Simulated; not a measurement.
Fm I, 100 electrons, occupied as [Rn] 5f12 7s1 6f1 (not the ground configuration). Method: scalar-relativistic Kohn-Sham, PBE, spin-polarised, spherical densities, finite nucleus; open shells are filled with parallel spins first (spin-orbit coupling, left out, can overturn this in heavy ions); Fermi nuclear charge, rms radius 5.89 fm (estimated from 0.836 A^(1/3) + 0.57 fm); computed with a radial shooting solver on a logarithmic mesh with Libxc functionals.

X-ray form factor f0, the Fourier transform of the density (f0(0) = 100):

sin(theta)/lambda (1/angstrom)  f0 (electrons)
0.05                                    97.745
0.1                                     94.664
0.15                                    90.381
0.2                                     85.595
0.25                                    80.697
0.3                                     75.945
0.4                                     67.418
0.5                                     60.392
0.6                                     54.632
0.8                                     45.733
1                                       39.157
1.25                                    32.911
1.5                                     27.889
2                                       20.251

Run time: the calculation behind this took 0.59 s on one thread (processor not recorded).
